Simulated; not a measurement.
Species: Xe3+. Configuration: [Kr] 4d10 5s2 5p3. Method: scalar-relativistic Kohn-Sham, r2SCAN, spin-polarised, spherical densities, finite nucleus; open shells are filled with parallel spins first (spin-orbit coupling, left out, can overturn this in heavy ions); meta-GGA in the generalised Kohn-Sham scheme; Fermi nuclear charge, rms radius 4.7859 fm; computed with a radial shooting solver on a logarithmic mesh with Libxc functionals.

Local quantities along the radius. ELF = 1/(1 + alpha^2) is the electron localisation function; alpha = (tau - tau_W)/tau_unif compares the Pauli kinetic energy density with that of the uniform gas (summed over spins). tau is taken from the large components.

```
   r/bohr * ELF (the largest magnitude, 0.999, reaches the edge; | marks zero)
 0.002644 |                                                      *
 0.003583 |                                                      *
 0.004856 |                                                      *
 0.006529 |                                                      *
 0.008849 |                                                      *
   0.0119 |                                                     *
  0.01612 |                                                    *
  0.02168 |                                             *
  0.02938 |                           *
   0.0395 |                 *
  0.05353 |                         *
  0.07255 |                                       *
  0.09754 |                                      *
   0.1322 |                    *
   0.1777 |                     *
   0.2409 |                                       *
   0.3238 |                                     *
   0.4389 |          *
   0.5901 |                              *
   0.7997 |                                         *
    1.084 |                        *
    1.457 |                 *
    1.975 |                                        *
    2.655 |                                         *
    3.598 |              *
    4.838 *
```

On this mesh the ELF has minima near r = 0.039, 0.15, 0.44, 1.3 bohr, which separate the shells, and maxima near 0.0011 (1.00), 0.084 (0.75), 0.28 (0.76), 0.80 (0.76), 2.3 (0.81).

Self-consistent cycle (total energy in hartree, residual of the potential): 1: -7439.028814, 9e+00; 2: -7443.799067, 4e+00; 3: -7445.578638, 6e-01; 4: -7445.669541, 2e-01; 5: -7445.675773, 1e-02; 6: -7445.676283, 2e-03; 7: -7445.676328, 7e-04; 8: -7445.676326, 3e-05; 9: -7445.676325, 8e-06; 10: -7445.676325, 6e-06; 11: -7445.676325, 3e-06.

Run time: the calculation behind this took 0.29 s of wall time on one thread (processor not recorded).
